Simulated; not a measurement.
A geometry optimisation was started from the structure below. H10Si5 (intended: SMILES [SiH3][SiH]1[SiH2][SiH2][SiH2]1), bond Si4-H13 stretched by 0.5 A.

```xyz
15

Si     2.3500    -0.7910    -0.4035
Si     0.8060     0.4215     0.6559
Si    -0.9265    -0.8496     1.2565
Si    -2.2156     0.2241    -0.2175
Si    -0.4857     1.5101    -0.8017
H      3.0090    -1.6885     0.5566
H      1.6977    -1.5858    -1.4544
H      3.3443     0.1067    -1.0094
H      1.3160     1.2725     1.7407
H     -0.7259    -2.2606     0.8957
H     -1.3429    -0.5963     2.6435
H     -3.2822     0.9950     0.4378
H     -2.7922    -0.9518    -1.6892
H     -0.0649     1.2783    -2.1912
H     -0.6870     2.9153    -0.4196
```
Charge 0, spin multiplicity 1.

### Question
Describe the outcome of relaxing it with PBE0/def2-TZVP, restricted.

### Answer
After 19 energy evaluations the energy has fallen by 40.6 kcal/mol and the intended bonds are there. Against the start: Newly counted as bonds: Si4–H13 (1.97 → 1.49 Å). The end point (Cs): minimum.

Final geometry:
Bonds (Å): Si1–Si2 2.339, Si1–H6 1.488, Si1–H7 1.488, Si1–H8 1.488, Si2–Si3 2.355, Si2–Si5 2.355, Si2–H9 1.491, Si3–Si4 2.353, Si3–H10 1.488, Si3–H11 1.491, Si4–Si5 2.353, Si4–H12 1.488, Si4–H13 1.490, Si5–H14 1.488, Si5–H15 1.491; angles (°): Si2–Si1–H6 110.9, Si2–Si1–H7 109.3, Si2–Si1–H8 110.9, H6–Si1–H7 108.5, H6–Si1–H8 108.7, H7–Si1–H8 108.5, Si1–Si2–Si3 110.3, Si1–Si2–Si5 110.3, Si1–Si2–H9 110.4, Si3–Si2–Si5 86.8, Si3–Si2–H9 118.5, Si5–Si2–H9 118.5, Si2–Si3–Si4 87.4, Si2–Si3–H10 119.1, Si2–Si3–H11 110.2, Si4–Si3–H10 119.6, Si4–Si3–H11 109.9, H10–Si3–H11 108.9, Si3–Si4–Si5 86.9, Si3–Si4–H12 119.3, Si3–Si4–H13 110.2, Si5–Si4–H12 119.3, Si5–Si4–H13 110.2, H12–Si4–H13 109.1, Si2–Si5–Si4 87.4, Si2–Si5–H14 119.1, Si2–Si5–H15 110.2, Si4–Si5–H14 119.6, Si4–Si5–H15 109.9, H14–Si5–H15 108.9.

Bonds are judged by distance (1.2 times the sum of covalent radii, 1.32 for bridging hydrogen, 1.5 where pieces are held stiffly; atoms across a flat four-ring of two O, N, S or halogen bridges, and doubly bridged s-block atoms, are not joined).
